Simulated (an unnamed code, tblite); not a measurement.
Removing and adding an electron: Mo(CO)6 (MoC₆O₆). Total charge 0; singlet. Geometry: PBE-D4/def2-SVP. The unnamed code, gas phase; energy differences of separate SCF runs; the oxidised species was run as a doublet alone; the reduced species was run as a doublet alone.

Cartesian coordinates in Å:
```
Mo -0.0006 -0.0004 0.0009
C -1.7349 0.6896 0.8651
O -2.7088 1.0825 1.3509
C 1.7376 -0.6822 -0.8612
O 2.7178 -1.0624 -1.3448
C -0.1616 -1.7562 1.0603
O -0.2499 -2.7470 1.6514
C 0.1629 1.7493 -1.0673
O 0.2556 2.7316 -1.6719
C 1.0879 0.8293 1.5362
O 1.6990 1.2965 2.4006
C -1.0939 -0.8312 -1.5303
O -1.7111 -1.2992 -2.3899
```

In the def2 sets Mo takes a core potential; there is no spin–orbit coupling. The xTB rows come from tblite. HOMO above LUMO, or a gap near zero within one spin, warns that the state may not be the lowest or that an electron is smeared out.

| level | −HOMO (eV) | vertical IE (eV) | −LUMO (eV) | vertical EA (eV) | HOMO–LUMO gap (eV) | IE − EA (eV) | remarks |
| --- | --- | --- | --- | --- | --- | --- | --- |
| GFN1-xTB | 12.53 | 14.98 | 9.83 | 7.39 | 2.70 | 7.60 | – |
| GFN2-xTB | 10.86 | 13.28 | 8.31 | 5.92 | 2.55 | 7.35 | – |
| PBE-D4/def2-TZVP | 6.52 | 8.97 | 2.93 | 0.68 | 3.59 | 8.28 | HOMO above zero (-1 doublet), gap within one spin near zero (-1 doublet) |
| r2SCAN-D4/def2-TZVP | 6.70 | 8.99 | 2.84 | 0.66 | 3.86 | 8.33 | HOMO above zero (-1 doublet) |
| PBE0-D4/def2-TZVP | 7.39 | 8.89 | 2.05 | 0.51 | 5.33 | 8.38 | HOMO above zero (-1 doublet) |

   A HOMO above zero means that the electron is unbound at that level or that self-interaction error raises the level; the energy of removing that electron tells which. Raw xTB energy differences between charge states are shifted by several eV; the methods need an empirical correction for them. Sets without diffuse functions give affinities that are too small.

Wall times with 13 atoms in the input: PBE-D4/def2-TZVP single point in the unnamed code (3 runs), 12 to 66 s each on 4 threads; r2SCAN-D4/def2-TZVP single point in the unnamed code (3 runs), 17 s to 2.3 min each on 4 threads; PBE0-D4/def2-TZVP single point in the unnamed code (3 runs), 29 s to 4.7 min each on 4 threads. They ran on Arm Neoverse V1. The hosts were shared with other jobs. The unnamed code was a development build.
